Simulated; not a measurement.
Pulling on the Be1–H2 bond in CH4Be (SMILES [BeH][CH3]) (multiplicity 1 held, fragments rigid). Energies count from the point at 1.332 Å.
Geometry at that point (charge 0, multiplicity 1):
```xyz
6

Be    -0.9385    -0.4948    -0.1342
H     -2.1072    -1.1109    -0.3012
C      0.5312     0.2800     0.0759
H      1.0155    -0.0062     1.0158
H      0.4218     1.3697     0.0949
H      1.2371     0.0463    -0.7283
```

R- and RO- levels are restricted; in cc, def2 and unpolarised 6-31G sets they are followed outwards from rest. Unrestricted levels (U-) break spin symmetry where that is lower. Active spaces are followed from a long bond inwards. Curves can end on different states.

Correlated levels freeze the cores.

Codes used: the program with Gaussian orbitals. Values without a source in brackets are computed.

```
level                                      energy at R = 4.261 Å (kcal/mol)
-----------------------------------------  --------------------------------
U-HF/aug-cc-pVDZ                                                      73.97
U-MP2/aug-cc-pVDZ                                                     89.06
R-SCS-MP2/aug-cc-pVDZ                                            (withheld)
R-CCSD/aug-cc-pVDZ                                                    96.78
U-CCSD/aug-cc-pVDZ                                                    93.02
R-CCSD(T)/aug-cc-pVDZ                                                 87.82
FIC-NEVPT4(SD) on CASSCF(2,2)/aug-cc-pVDZ                             91.93
FIC-MRCISD on CASSCF(2,2)/aug-cc-pVDZ                                 91.19
FIC-MRCISD+Q on CASSCF(2,2)/aug-cc-pVDZ                               92.59
```

At this distance restricted coupled cluster breaks down on its closed-shell reference: R-CCSD ends above the multireference values and R-CCSD(T) falls below them, which is a failure of these methods and not the bond's true energy.

Problem. Fill in the missing entries.

Solution. 
- R-SCS-MP2/aug-cc-pVDZ, energy at R = 4.261 Å (kcal/mol): 121.16

Doubts at one or more of the structures used: a spin-contaminated determinant (U-HF/aug-cc-pVDZ, U-MP2/aug-cc-pVDZ, U-CCSD/aug-cc-pVDZ); a restricted determinant that unrestricted orbitals would lower (R-SCS-MP2/aug-cc-pVDZ, R-CCSD/aug-cc-pVDZ, R-CCSD(T)/aug-cc-pVDZ); other coupled-cluster roots lie near (R-CCSD/aug-cc-pVDZ, R-CCSD(T)/aug-cc-pVDZ); T1 above 0.05 (R-CCSD/aug-cc-pVDZ, R-CCSD(T)/aug-cc-pVDZ).
